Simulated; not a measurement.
Reactions of BH₄NO, SMILES `NBO`.

Computed with an electronic-structure code on PBE0-D4/def2-TZVP structures; ΔE is electronic, products minus reactants. CCSD(T)/CBS is the MP2 limit (def2-TZVPP, def2-QZVPP) plus CCSD(T) − MP2 in def2-TZVPP, frozen cores. Small cases extrapolate CCSD(T) itself. Functionals use def2-TZVPP. For Ga, Ge outer-core shells are correlated without core-valence functions, which leaves a few kJ/mol of doubt a bond. Scalar relativity is left out up to krypton. Each species was taken in one conformer, which may not be the lowest. Close contacts that the SMILES don't draw, and that count in the energies: S···B 2.14 Å in `BCSBO`; Ga···O 2.21 Å in `OB[NH][GaH2]`.

```csv
reaction,PBE0-D4 (kJ/mol),CCSD(T)/CBS(def2) (kJ/mol)
`NBO` + `BCS` → `BCSBO` + NH₃,3,9
`NBO` + `CC(C)CCl` → `OBCCl` + `CC(C)N`,135,137
`NBO` + GeH₄ → `N[BH][GeH3]` + H₂O,118,115
`NBO` + `CC(=N)S` → `CC(=N)SBO` + NH₃,47,47
`NBO` + `O[SiH3]` → `NBO[SiH3]` + H₂O,-3,-7
`NBO` + `C=CF` → `C=C(F)BO` + NH₃,87,84
`NBO` + `[NH2][GaH2]` → `OB[NH][GaH2]` + NH₃,18,14
`NBO` + `C#C` → `C#CBO` + NH₃,63,64
`NBO` + `O[SiH](F)[SiH2][SiH3]` → `OB[SiH](O)F` + `N[SiH2][SiH3]`,117,105
`NBO` + H₂ → `BN` + H₂O,95,94
```

Largest T1 diagnostic: 0.015, for `C#CBO`.

Extrapolated directly: `NBO` + H₂ → `BN` + H₂O.

Wall times of runs on species here (2 to 14 atoms): PBE0-D4/def2-TZVPP single point (25 runs), 0.05 to 7.5 s each; PBE0-D4/def2-TZVP vibrational analysis (22 runs), 0.15 s to 5 min each. They ran on 2 to 4 threads of various AMD EPYC, Arm Neoverse and Intel Xeon processors (where recorded). Some hosts were shared, so the times are rough. The program was a development build.
